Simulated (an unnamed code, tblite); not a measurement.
Forces on Be(SMe)2 (C₂H₆BeS₂) at its PBE-D4/def2-SVP geometry. The state is a singlet with charge 0.

The xTB rows come from tblite.

GFN1-xTB (tblite), largest force 0.81 eV/Å:

```xyz
11
positions Å, forces eV/Å
Be    0.430   -0.919   -0.221    0.055   -0.118   -0.029
S     0.302   -1.428    1.610   -0.734    0.142    0.312
C    -1.432   -0.927    2.018   -0.013   -0.005    0.173
H    -1.644    0.115    1.716    0.101   -0.588    0.140
H    -1.534   -1.003    3.117    0.108    0.016   -0.578
H    -2.162   -1.611    1.545    0.407    0.383    0.230
S     0.564   -0.422   -2.055    0.323    0.736   -0.100
C     1.264    1.287   -1.931   -0.018    0.072   -0.157
H     0.693    1.918   -1.225    0.340   -0.354   -0.368
H     1.192    1.733   -2.941    0.020   -0.288    0.513
H     2.328    1.256   -1.631   -0.589    0.006   -0.136
```

GFN2-xTB (tblite), largest force 0.69 eV/Å:

```
Be 0.065 -0.140 -0.034
S -0.465 0.161 0.024
C -0.567 0.147 0.283
H 0.229 -0.640 0.129
H 0.156 0.004 -0.615
H 0.544 0.358 0.229
S 0.184 0.441 0.121
C 0.215 0.606 -0.102
H 0.295 -0.482 -0.399
H 0.003 -0.344 0.533
H -0.660 -0.110 -0.169
```

PBE0-D4/def2-TZVP (unnamed code), largest force 0.58 eV/Å:

```
Be -0.012 0.026 0.006
S -0.411 0.170 -0.044
C -0.183 0.031 0.072
H 0.147 -0.541 0.137
H 0.079 0.034 -0.558
H 0.405 0.347 0.224
S 0.153 0.380 0.177
C 0.085 0.179 -0.022
H 0.276 -0.362 -0.355
H 0.022 -0.249 0.506
H -0.560 -0.016 -0.144
```

Wall-clock times with 11 atoms in the input: PBE0-D4/def2-TZVP single point in the unnamed code, 5.5 s on 2 threads on Arm Neoverse V2. The hosts were shared, and the unnamed code was a development build.
